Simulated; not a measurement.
Reactions of C₂H₃AlFN (`C#[C][Al]([NH2])[F]`).

Gas-phase electronic energies from the program, PBE0-D4/def2-TZVP geometries. CCSD(T)/CBS is the MP2 limit (def2-TZVPP, def2-QZVPP) plus CCSD(T) − MP2 in def2-TZVPP, frozen cores. This one scheme is used for every species. Functionals use def2-TZVPP. def2 core potentials past Kr. For Br, Ge, Ti, W outer-core shells are correlated without core-valence functions, which leaves a few kJ/mol of doubt a bond. Scalar relativity is left out up to krypton. Each species was taken in one conformer, which may not be the lowest.

```tsv
reaction	PBE-D4 (eV)	r2SCAN-D4 (eV)	PBE0-D4 (eV)
`C#[C][Al]([NH2])[F]` + `[F][Al]([F])[Br]` → `C#[C][Al]([F])[F]` + `[NH2][Al]([F])[Br]`	-0.06	-0.06	-0.06
`C#[C][Al]([NH2])[F]` + `[CH3][W](=[S])(=[S])[Cl]` → `C#[C][Al]([F])[Cl]` + `[CH3][W]([NH2])(=[S])=[S]`	-0.21	-0.22	-0.24
`C#[C][Al]([NH2])[F]` + `C[SiH2]BCl` → `[NH2][Al]([F])[Cl]` + `C#CB[SiH2]C`	-0.66	-0.70	-0.67
`C#[C][Al]([NH2])[F]` + `[NH2][Ge]([NH2])([NH2])[F]` → `C#[C][Al]([NH2])[NH2]` + `[NH2][Ge]([NH2])([F])[F]`	0.39	0.38	0.40
`C#[C][Al]([NH2])[F]` + `[F][Ti]([F])([SH])[Cl]` → `[NH2][Al]([F])[SH]` + `C#[C][Ti]([F])([F])[Cl]`	0.24	0.24	0.21
`C#[C][Al]([NH2])[F]` + `CSC(C)F` → `C[S][Al]([NH2])[F]` + `C#CC(C)F`	-0.51	-0.49	-0.55
`C#[C][Al]([NH2])[F]` + `N[SiH3]` → `[NH2][Al]([F])[NH][SiH3]` + `C#C`	-0.32	-0.35	-0.34
`C#[C][Al]([NH2])[F]` + `CC(C)N` → `C#[C][AlH][F]` + `CC(N)CN`	1.67	1.79	1.69
`C#[C][Al]([NH2])[F]` + `N[SiH2]N` → `N[SiH2][Al]([NH2])[F]` + `C#CN`	1.52	1.82	1.62
`C#[C][Al]([NH2])[F]` + `C=C(F)SC` → `[NH2][Al]([F])[F]` + `C#CC(=C)SC`	-1.80	-1.83	-1.83
```

Question: Give the CCSD(T)/CBS values in the same order. (An estimate is asked.)

Answer: the program gave: -0.06, -0.23, -0.61, 0.46, 0.22, -0.46, -0.39, 1.77, 1.99, -1.92 eV.

Largest T1 diagnostic: 0.025, for `[F][Ti]([F])([SH])[Cl]`, so its coupled-cluster energy is less sure.

Wall times of runs on species here (4 to 15 atoms): PBE-D4/def2-TZVPP single point (31 runs), 0.4 to 4 s each on 2 to 4 threads; CCSD(T)/def2-TZVPP single point (31 runs), 1.1 s to 9.6 min each on 2 to 4 threads, plus one NVIDIA H100 GPU for one of the runs. They ran on various AMD EPYC, Arm Neoverse and Intel Xeon processors (where recorded). Some hosts and some GPUs were shared with other jobs. The program was a development build.
